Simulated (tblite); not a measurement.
C5H10GeO.
Z-matrix (Å and degrees, GFN2-xTB geometry), rows numbered from 1:
```
C 
C   1  1.3193
C   2  1.4959  1  124.55
C   3  1.5017  2  113.10  1   122.73
C   4  1.3229  3  124.54  2   -21.61
O   5  1.3555  4  126.38  3  -179.52
Ge  6  1.7581  5  127.93  4    -1.48
H   1  1.0767  2  122.11  3   179.12
H   1  1.0779  2  121.66  3    -0.52
H   2  1.0822  1  120.46  3  -179.44
H   3  1.0954  2  108.76  1  -117.01
H   3  1.0951  2  109.80  1     0.11
H   4  1.0858  3  116.55  2   159.69
H   5  1.0843  4  121.96  3     0.41
H   7  1.5023  6  109.79  5   -60.24
H   7  1.4869  6   99.51  5  -179.31
H   7  1.5021  6  110.09  5    61.47
```

Method: GFN2-xTB as coded in tblite; computed harmonic values from a numerical Hessian at the method's own geometry, unscaled. The method is semi-empirical: single wavenumbers can be off by several per cent or more. Modes of hydrogen on germanium can be 10 to 20 % off. One conformer, not necessarily the lowest.

Harmonic wavenumbers (cm⁻¹): 32.7, 63.0, 100.6, 135.3, 167.2, 179.0, 282.2, 377.1, 407.7, 485.1, 536.1, 569.1, 622.8, 695.7, 725.4, 751.4, 801.0, 824.9, 890.2, 910.8, 920.2, 974.1, 1026.1, 1057.2, 1108.8, 1148.4, 1192.5, 1246.4, 1272.3, 1282.8, 1314.5, 1416.4, 1460.7, 1719.0, 1724.8, 1938.9, 1996.9, 2107.5, 2924.0, 2944.9, 3002.6, 3031.6, 3058.1, 3098.3, 3124.8.

A = 7498, B = 555.6, C = 529.7 MHz; mass 159.994 u (most abundant isotopes); point group C1, symmetry number 1.

Question: What is the zero-point energy?

Answer: ½Σν̃ = 27825 cm⁻¹ = 332.86 kJ/mol.

Question: Give the ideal-gas entropy at 350 K and 1 bar in the rigid-rotor, harmonic-oscillator model (classical rotation).

Answer: Translation 175.48, rotation 124.87, vibration 142.30: S = 442.7 J/(mol K).

Question: And Cp and H(350 K) − H(0)?

Answer: Cp = 172.76 J/(mol K), of which vibrations give 139.51 (their classical limit is 45 R = 374.2); H(350 K) − H(0) = 36.69 kJ/mol without the zero-point energy, 25.05 from vibrations.

Question: How do the functions run with temperature in this model?

Answer: 
```
 T (K)  S (J/(mol K))  Cp (J/(mol K))  H − H(0) (kJ/mol)  G − H(0) (kJ/mol)  ln q(vib)
    50          252.6            57.4               2.19             -10.44       0.76
   100          299.1            77.8               5.61             -24.31       2.12
298.15          416.6           152.9              28.24             -95.96       7.23
373.15          454.0           181.2              40.78            -128.62       9.08
   500          512.9           221.8              66.44            -190.00      12.15
   750          614.3           277.8             129.44            -331.29      17.95
  1000          699.5           313.9             203.72            -495.81      23.31
```

q(vib) and H(0) count from the zero-point level.

Question: What must be added to the electronic energy to get the Gibbs energy at 350 K and 1 bar?

Answer: ZPE + [H(350 K) − H(0)] − T·S = 332.86 + 36.69 − 154.93 = 214.62 kJ/mol.

Question: Which modes carry the vibrational entropy at 350 K?

Answer: 32.7 cm⁻¹: 25.01; 63.0 cm⁻¹: 19.57; 100.6 cm⁻¹: 15.72; 135.3 cm⁻¹: 13.30; 167.2 cm⁻¹: 11.59; 179.0 cm⁻¹: 11.05 J/(mol K); the other 39 give 46.07 together.

Question: Blend soft modes into free rotors: weight 1/[1 + (100 cm⁻¹/ν̃)⁴] for the oscillator and the rest for a rotor with moment μB/(μ + B), μ = h/(8π²ν), B = 10⁻⁴⁴ kg m². What vibrational entropy results?

Answer: 128.14 J/(mol K) in place of 142.30, which changes −T·S at 350 K by +4.96 kJ/mol.

Hindered rotation and anharmonicity are outside this model. Other conformers, if any are populated, would add a mixing term that is left out. The structure is chiral; the term R ln 2 for an equal mix with its mirror image is left out.

Hardware: one thread, Arm Neoverse V1 (aarch64), no GPU, shared host with 32 logical CPUs at a one-minute load of 9.1. Cost: 0.53 s. This covers the Hessian and the dipole derivatives.
